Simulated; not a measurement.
Consider the ligand exchange at a B–C bond: `BOC(F)B[SiH3]` + HCl → `[SiH3]BCl` + `BOCF`.

Gas-phase electronic energies from the program, PBE0-D4/def2-TZVP geometries. CCSD(T)/CBS adds triple-zeta CCSD(T) − MP2 to the extrapolated MP2 energy (def2 sets, frozen cores). This one scheme is used for every species. Functionals use def2-TZVPP. B3LYP here is the variant with VWN-RPA as its local correlation; programs differ in this. Each species was taken in one conformer, which may not be the lowest.

`BOC(F)B[SiH3]`:

```xyz
13

B     0.274    1.620   -1.860
O    -0.141    0.871   -0.815
C     0.589    0.808    0.372
F    -0.053    1.616    1.309
B     0.510   -0.600    1.104
Si   -0.988   -1.881    0.703
H    -0.427    1.632   -2.826
H     1.315    2.214   -1.789
H     1.585    1.238    0.214
H     1.366   -0.826    1.907
H    -0.549   -2.646   -0.503
H    -2.264   -1.191    0.383
H    -1.217   -2.855    1.803
```

HCl:

Cartesian coordinates in Å:
```
Cl -0.266 -0.092 -0.574
H 0.266 0.092 0.574
```

`[SiH3]BCl`:

Z-matrix (Å, degrees):
```
Si
B 1 2.016
H 1 1.486 2 113.0
H 1 1.490 2 108.8 3 121.4
H 1 1.490 2 109.0 3 -121.5
Cl 2 1.739 1 121.6 3 -0.7
H 2 1.194 1 122.6 3 179.4
```

`BOCF`:

Z-matrix (Å, degrees):
```
C
O 1 1.389
F 1 1.363 2 108.8
H 1 1.095 2 111.1 3 119.0
H 1 1.092 2 108.4 3 -117.3
B 2 1.350 1 121.3 3 -102.0
H 6 1.201 2 119.7 1 -2.8
H 6 1.193 2 116.8 1 178.0
```

| level | ΔE (kcal/mol) |
| --- | --- |
| r2SCAN-D4 | -27.4 |
| ωB97X-V | -26.7 |
| ωB97M-V | -26.8 |
| PBE | -27.9 |
| r2SCAN | -27.7 |
| B3LYP | -28.2 |
| SCS-MP2/def2-TZVPP | -28.1 |
| CCSD/def2-TZVPP | -27.0 |

**Question.** What does CCSD(T)/CBS give? (Estimate.)

**Answer.** The program gave: -27.0 kcal/mol. The listed levels differ from it by -0.4, 0.3, 0.2, -0.9, -0.7, -1.2, -1.1, 0.0 kcal/mol.

Largest T1 diagnostic among the species: 0.014.

In def2-TZVPP, CCSD(T) changes the Hartree–Fock value by +2.2 kcal/mol (the triples alone add −0.0 kcal/mol) and MP2 changes it by +0.8 kcal/mol. The D4 term adds +1.4 kcal/mol with B3LYP and +0.9 kcal/mol with PBE0; it sums over pairs of atoms, weighted by their polarisabilities, and B3LYP, whose exchange is more repulsive, gets the larger term.

CCSD(T)/CBS has its own doubt, a few kJ/mol and more with outer-core shells, so smaller differences from it don't rank the levels.

Wall times of runs on species here (2 to 13 atoms): PBE0-D4/def2-TZVPP single point (4 runs), 0.2 to 4.2 s each on 2 to 4 threads; r2SCAN-D4/def2-TZVPP single point (4 runs), 0.6 to 7 s each on 2 to 4 threads; B97M-V/def2-TZVPP single point (3 runs), 0.7 to 7.5 s each on 2 threads; wB97M-V/def2-TZVPP single point (4 runs), 0.8 to 16 s each on 2 to 4 threads; PBE0-D4/def2-TZVP relaxation (4 runs), 0.65 to 98 s each on 2 to 4 threads; PBE0-D4/def2-TZVP vibrational analysis (3 runs), 1.5 to 76 s each on 2 threads. They ran on AMD EPYC 7R13 or Arm Neoverse V1 (where recorded). Some hosts were shared, so the times are rough. The program was a development build.
